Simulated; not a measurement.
Two members of one family (Ln(fmdH)3), computed with an electronic-structure code in the gas phase; def2 core potentials for Nd, Pr, no spin–orbit coupling. HOMO and LUMO are taken over both spins. With an open 4f shell the SCF may have ended above the lowest state. The structures are stationary points that may keep the symmetry of their start.

First: Pr(fmdH)3 (triplet, charge 0, PBE-D4/def2-SVP geometry).

```xyz
19

Pr   -0.0044   -0.0081   -0.0067
N     2.2703   -0.4135    0.8681
C     2.8288    0.4542    0.0245
N     2.0490    1.0779   -0.8559
H     2.9296   -0.8433    1.5212
H     3.9301    0.6589    0.0613
H     2.5465    1.7357   -1.4595
N    -1.3354   -0.0129    2.0774
C    -1.6745    1.2690    1.9471
N    -1.2451    1.9366    0.8769
H    -1.6924   -0.4527    2.9274
H    -2.3048    1.7763    2.7222
H    -1.5374    2.9149    0.8514
N    -0.5137   -2.2303   -0.9225
C    -1.1561   -1.7262   -1.9761
N    -1.2494   -0.4017   -2.0885
H    -0.4809   -3.2512   -0.9017
H    -1.6064   -2.3992   -2.7489
H    -1.7538   -0.0844   -2.9178
```

| level | HOMO (eV) | LUMO (eV) | gap (eV) |
| --- | --- | --- | --- |
| PBE-D4/def2-SVP | -3.34 | -2.76 | 0.58 |
| PBE-D4/def2-TZVP | -3.66 | -3.06 | 0.60 |
| r2SCAN-D4/def2-TZVP | -4.16 | -2.72 | 1.45 |
| PBE0-D4/def2-SVP | -5.81 | -0.37 | 5.44 |
| PBE0-D4/def2-TZVP | -6.03 | -0.64 | 5.39 |

Metal–donor distances: 6 × N 2.46 to 2.47 Å.

Second: Nd(fmdH)3 (quartet, charge 0, PBE-D4/def2-SVP geometry).

Cartesian coordinates in Å:
```
Nd -0.026 -0.041 -0.091
N 1.617 0.151 -1.920
C 2.329 1.069 -1.265
N 1.854 1.556 -0.120
H 2.070 -0.190 -2.770
H 3.315 1.420 -1.668
H 2.467 2.244 0.322
N -0.611 -2.437 -0.048
C 0.040 -2.637 1.098
N 0.779 -1.648 1.598
H -1.180 -3.234 -0.341
H -0.039 -3.617 1.636
H 1.233 -1.879 2.485
N -2.049 1.045 -0.994
C -2.364 1.577 0.188
N -1.654 1.229 1.259
H -2.622 1.391 -1.766
H -3.206 2.310 0.275
H -1.952 1.692 2.120
```

**Question.** What does the change do? Estimate second minus first.

**Answer.** 
```csv
level,Δ HOMO (eV),Δ LUMO (eV),Δ gap (eV)
PBE-D4/def2-SVP,-1.08,-0.43,0.65
PBE-D4/def2-TZVP,-0.98,-0.32,0.66
r2SCAN-D4/def2-TZVP,-1.01,0.03,1.04
PBE0-D4/def2-SVP,-0.10,-0.47,-0.37
PBE0-D4/def2-TZVP,-0.12,-0.26,-0.14
```

Metal–donor distances: 6 × N 2.47 Å.

Wall-clock times with 19 atoms in the input: PBE-D4/def2-SVP single point (2 runs), 25 to 43 s each; PBE-D4/def2-TZVP single point (2 runs), 42 s to 1.7 min each; PBE0-D4/def2-SVP single point (2 runs), 36 s to 2 min each; PBE-D4/def2-SVP relaxation (2 runs), 78 s to 2.4 min each; r2SCAN-D4/def2-TZVP single point (2 runs), 3.3 to 5.3 min each; PBE0-D4/def2-TZVP single point (2 runs), 1.7 to 9.6 min each. They ran on 4 threads of AMD EPYC 9R45 or Arm Neoverse V2. Launch command: `dft run in.yaml --threads 4 --pin off --events-out ev --progress --plain --max-ram 6963MiB`. Each time covers all that its run computed. The hosts were shared with other jobs. The program was a development build.
